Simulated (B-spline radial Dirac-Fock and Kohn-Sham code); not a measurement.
## The L3-M23M23 Auger spectrum of Th⁶⁺

System: thorium as Th⁶⁺ in the configuration 1s2 2s2 2p6 3s2 3p6 3d10 4s2 4p6 4d10 4f14 5s2 5p6 5d10 6s2 6p4.

These are calculated numbers from a radial B-spline solver; the model is Dirac-Fock ΔSCF + Breit + QED. The two-hole levels come from diagonalising the Coulomb interaction among the jj configurations; intensities are independent-particle Coulomb rates. Kinetic energies are from the vacuum level. The model has no electron correlation. Open outer shells are spectators and are not coupled to the holes.

```
kinetic energy (eV)  J  leading jj holes (weight)  leading LS term (weight)  intensity (%)
             6442.9  0                M2M2 (1.00)                ³P0 (0.65)            0.0
             7238.4  2                M2M3 (1.00)                ¹D2 (0.68)           32.6
             7250.5  1                M2M3 (1.00)                ³P1 (1.00)           14.3
             8010.1  0                M3M3 (1.00)                ¹S0 (0.65)           12.6
             8034.1  2                M3M3 (1.00)                ³P2 (0.68)           40.5
```

The strongest line, by its leading LS label ³P2, lies at 8034.1 eV. The mean weight of the leading component is 1.00 in jj and 0.73 in LS coupling, so jj labels describe these levels better.

Run: 81 s of CPU time on 1 thread of Intel(R) Xeon(R) Platinum 8375C CPU @ 2.90GHz (shared host), peak memory 0.62 GiB.
